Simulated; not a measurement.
The numbers below are computed, except where a source is named.
The berkelium ion Bk91+, configuration [He] 2s2 2p2 (the NIST ground configuration).

Code: a radial shooting solver on a logarithmic mesh with Libxc functionals. Model: scalar-relativistic Kohn-Sham, PBE, spin-polarised, spherical densities, finite nucleus; open shells are filled with parallel spins first (spin-orbit coupling, left out, can overturn this in heavy ions); Fermi nuclear charge, rms radius 5.82 fm (estimated from 0.836 A^(1/3) + 0.57 fm).

Energy parts (eV):
| part | energy |
|---|---|
| total | -435812.38 |
| kinetic | 583423.89 |
| electron-nucleus | -1029328.89 |
| Hartree | 13713.37 |
| exchange-correlation | -3620.74 |

Orbitals (lengths in bohr, moments of r in powers of bohr; <r^-3> diverges for s and p1/2; r(90%) holds 90 % of the orbital's charge):
| orbital | occ. | eigenvalue (eV) | r(90%) | <r^2> | <r^-3> | <1/r> |
|---|---|---|---|---|---|---|
| 1s up | 1 | -144177.3 | 0.0234 | 0.0002236 | - | 135.5 |
| 1s down | 1 | -144125.7 | 0.0234 | 0.0002234 | - | 135.5 |
| 2s up | 1 | -36009.00 | 0.0803 | 0.003151 | - | 32.93 |
| 2s down | 1 | -35908.08 | 0.0804 | 0.003158 | - | 32.88 |
| 2p up | 2 | -31442.09 | 0.0785 | 0.002831 | 64490 | 26.69 |
| 2p down | 0 | -31331.69 | 0.0786 | 0.002840 | 64360 | 26.66 |
| 3s up | 0 | -15065.76 | 0.180 | 0.01733 | - | 13.33 |
| 3s down | 0 | -15034.17 | 0.180 | 0.01738 | - | 13.31 |
| 3p up | 0 | -13728.69 | 0.184 | 0.01788 | 20170 | 11.55 |
| 3p down | 0 | -13696.29 | 0.185 | 0.01793 | 20140 | 11.54 |

The highest occupied level is 2p up at -31442 eV. For comparison, the ionisation energy in NIST's Atomic Spectra Database is 35500 eV (theoretical). In exact Kohn-Sham theory the highest level is minus the ionisation energy, but local and semilocal functionals leave it too shallow, through self-interaction and a potential that decays too fast; potentials with the right tail come closer. The spin density at the nucleus is -1187 e/bohr^3 (1s -3092, 2s 1905). The electron density at the nucleus is 1.021e+07 e/bohr^3 (large components only). Spin moment in Bohr magnetons: 2. Summed over all electrons, <r^2> = 0.01242 bohr^2, which gives a Langevin (diamagnetic) susceptibility term of -0.00983 x 10^-6 cm^3/mol. The density falls to 0.001 e/bohr^3 at r = 0.23 bohr.

The run behind this took 0.07 s on one thread (processor not recorded).
